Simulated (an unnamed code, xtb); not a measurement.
**Relative energy of two structures of CHBFSi**

Structure I: `FB1C=[Si]1`, a doublet. Structure II: a doublet given by its coordinates. Both are isolated molecules in the gas phase, relaxed with r2SCAN-D4/def2-SVP.

I (Å):

```yaml
atoms:
  - { symbol: C, position_ang: [-0.3437, 0.6739, 0.2497] }
  - { symbol: B, position_ang: [-1.2071, 1.3189, -0.7481] }
  - { symbol: F, position_ang: [-2.0390, 1.2730, -1.7591] }
  - { symbol: Si, position_ang: [-0.1471, 2.3897, 0.6144] }
  - { symbol: H, position_ang: [-0.1082, -0.3768, 0.4572] }
```

II (Å):

```xyz
5

C    -0.4897    0.3163    0.0142
B    -0.9946    1.6559   -0.4413
F    -2.1628    1.8220   -1.0643
Si    0.1826   -1.1584    0.5754
H    -0.3083    2.6388   -0.2341
```

Close contacts (Å): C1–B2 1.50, C1–Si4 1.72, B2–F3 1.33, B2–H5 1.22.

Q: Which of the two would you expect CCSD(T)/def2-SVP electronic energies to favour?

A: Structure I; the calculation gives E(II) − E(I) = +16.5 kcal/mol.

The same difference at several levels:

```tsv
level	geometry	E(II) − E(I) (kcal/mol)	departure from the last row (kcal/mol)	job, with rough time for the two
r2SCAN-D4/def2-SVP	r2SCAN-D4/def2-SVP	+20.8	+4.2	optimisation, 37 s
HF/def2-SVP	r2SCAN-D4/def2-SVP	+5.5	−11.0	part of the CCSD(T) run
MP2/def2-SVP	r2SCAN-D4/def2-SVP	+22.2	+5.6	part of the CCSD(T) run
CCSD(T)/def2-SVP	r2SCAN-D4/def2-SVP	+16.5		single point, 8.7 s
```

The levels shown agree on the order. The largest departure from CCSD(T)/def2-SVP is that of HF/def2-SVP, 11.0 kcal/mol. Levels run at GFN2-xTB geometries aren't shown.

With harmonic frequencies from r2SCAN-D4/def2-SVP (ideal gas, rigid rotor, one conformer each, 298.15 K, 1 atm): the zero-point term adds −0.7 kcal/mol; ΔH is +16.0 and ΔG +15.4 kcal/mol.

Open shells are spin-unrestricted, with notable spin contamination under HF/def2-SVP, MP2/def2-SVP, CCSD(T)/def2-SVP. The correlated steps freeze 8 core orbitals. Run with the unnamed code; the last row on 1 thread of Intel(R) Xeon(R) 6975P-C (Granite Rapids) on a shared host.

Cost: 12 timed runs behind this (inputs of 5 atoms), on one thread of Intel Xeon 6975P-C (Granite Rapids). The machines were shared, and the unnamed code was a development build.
